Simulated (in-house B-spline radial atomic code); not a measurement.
Configurations of Am, with energies counted from [Rn] 5f7 7s2. Computed with a B-spline radial code for spherical atoms: Dirac-Hartree-Fock, average of configuration, Fermi nucleus of rms radius 5.9048 fm. Energies include first-order Breit, QED and recoil terms.

Occupations are held fixed; configurations that lie above the ionisation limit could autoionise.

| configuration | E - E(ref) (eV) | highest orbital | its <r> (bohr) |
| --- | --- | --- | --- |
| [Rn] 5f7 6d1 7s1 | 2.255 | 6d5/2 | 4.19 |
| [Rn] 5f7 7s1 10p1 | 4.5055 | 10p3/2 | 41.41 |
| [Xe] 4f14 5d10 5f7 6s2 6p5 7s2 8d1 | 27.014 | 8d5/2 | 24.84 |
| [Xe] 4f14 5d10 5f7 6s2 6p5 7s2 10d1 | 27.415 | 10d5/2 | 56.77 |
| [Xe] 4f14 5d9 5f8 6s2 6p6 7s2 | 115.01 | 7s1/2 | 4.394 |
| [Xe] 4f14 5d9 5f7 6s2 6p6 7s2 8p1 | 119.23 | 8p3/2 | 14.46 |
| [Xe] 4f14 5d9 5f7 6s2 6p6 7s2 11s1 | 120.2 | 11s1/2 | 47.58 |

(1) Order these further configurations by energy, lowest first.
A. [Xe] 4f14 5d10 5f7 6s2 6p5 7s2 11d1
B. [Rn] 5f7 7s1 7p1
C. [Rn] 5f7 7s1 8p1
D. [Xe] 4f14 5d10 5f7 6s2 6p5 7s2 9d1
E. [Rn] 5f6 7s2 7g1

(2) How far above the reference does [Rn] 5f6 7s2 9d1 lie?

(3) How far above the reference does [Rn] 5f7 7s1 11p1 lie?

Answers

(1) B (1.9812 eV), C (3.6924 eV), E (4.5289 eV), D (27.271 eV), A (27.503 eV).

(2) 4.3165 eV; its least bound orbital is 9d5/2 with <r> = 39.07 bohr.

(3) 4.6504 eV; its least bound orbital is 11p3/2 with <r> = 58.87 bohr.

Timing: 15 timed runs behind this needed 2.1 to 12 s of wall time each (median 9.7 s), on one thread (processor not recorded).
